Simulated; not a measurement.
Program: an electronic-structure code. Geometries: PBE0-D4/def2-TZVP. ΔE: electronic, gas phase. CCSD(T)/CBS adds triple-zeta CCSD(T) − MP2 to the extrapolated MP2 energy (def2 sets, frozen cores). This one scheme is used for every species. Functionals use def2-TZVPP. HSE06 is defined as in plane-wave codes. Scalar relativity is left out up to krypton. Each species was taken in one conformer, which may not be the lowest.

`C[N](C)[Zn][F]` + H₂ → `C[N](C)[ZnH]` + H–F  (hydrogenolysis of a Zn–F bond)

| level | ΔE (kJ/mol) | difference from CCSD(T)/CBS |
| --- | --- | --- |
| r2SCAN0-D4 | 43.2 | -6.1 |
| HSE06-D4 | 37.6 | -11.7 |
| ωB97M-V | 43.2 | -6.1 |
| B2PLYP | 47.8 | -1.5 |
| PBE | 41.9 | -7.4 |
| r2SCAN0 | 43.2 | -6.1 |
| BHLYP | 45.0 | -4.3 |
| LC-ωPBE | 46.4 | -2.9 |
| CCSD/def2-SVP | 48.2 | -1.1 |
| HF/def2-TZVPP | 46.6 | -2.7 |
| MP2/def2-TZVPP | 45.5 | -3.8 |
| CCSD/def2-TZVPP | 41.6 | -7.7 |
| CCSD(T)/def2-TZVPP | 42.0 | -7.3 |
| HF/def2-QZVPP | 52.4 | 3.1 |
| SCS-MP2/def2-QZVPP | 53.8 | 4.5 |
| MP2/CBS(def2) | 52.7 | 3.4 |
| CCSD(T)/CBS | 49.3 | 0 |

Largest T1 diagnostic among the species: 0.015.

Leaving LDA and LC-ωPBE aside and taking each functional with its dispersion term where it has one, the values, not all of them listed here, spread over 12.2 kJ/mol, from PBE0-D4 to BLYP-D4. LDA lies −10.2 kJ/mol from PBE without D4. From BLYP to BHLYP (50 % exact exchange), in def2-TZVPP and without D4, ΔE moves by −5.4 kJ/mol.

CCSD(T)/CBS has its own doubt, a few kJ/mol, so smaller differences from it don't rank the levels.

Wall times of runs on species here (2 to 11 atoms): CCSD(T)/def2-SVP single point (2 runs), 0.1 to 0.15 s each on 2 threads; BLYP-D4/def2-TZVPP single point (4 runs), 0.1 to 3.2 s each on 2 to 4 threads; B97M-V/def2-TZVPP single point (4 runs), 0.15 to 16 s each on 2 to 4 threads; PBE0-D4/def2-TZVP vibrational analysis (4 runs), 0.15 s to 3.8 min each on 2 to 4 threads. They ran on Arm Neoverse V1 or Arm Neoverse V2 (where recorded). Some hosts were shared with other jobs. The program was a development build.
